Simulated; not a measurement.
Isolated molecules relaxed with PBE0-D4/def2-TZVP; ΔE leaves out vibrations. CBS: MP2 limit from def2 TZ/QZ plus the TZ coupled-cluster correction, frozen cores. Scalar relativity is left out up to krypton. One conformer a species, not always the lowest.

Reaction (formal exchange of groups at a B–C bond): `FCBCl` + `FC[NH][ZnH]` → `Cl[BH][ZnH]` + `FCNCF`

| species | CCSD(T)/CBS(def2) energy (Eh) |
| --- | --- |
| `FCBCl` | -624.24106 |
| `FC[NH][ZnH]` | -1973.32146 |
| `Cl[BH][ZnH]` | -2264.14522 |
| `FCNCF` | -333.38732 |

(1) Work out ΔE.

Largest T1 diagnostic among the species: 0.015.

Results:

(1) ΔE = (-2264.14522) + (-333.38732) − (-624.24106) − (-1973.32146) = 0.02998 Eh = +78.7 kJ/mol.

In def2-TZVPP, CCSD(T) changes the Hartree–Fock value by +4.3 kJ/mol (the triples alone add −0.2 kJ/mol) and MP2 changes it by +12.1 kJ/mol.

Wall-clock times of runs on species here: CCSD(T)/def2-TZVPP single point (2 runs), 40 s to 3.1 min each. They ran on 2 to 4 threads of AMD EPYC 7R43 or Arm Neoverse V1. Shared hosts; development build.
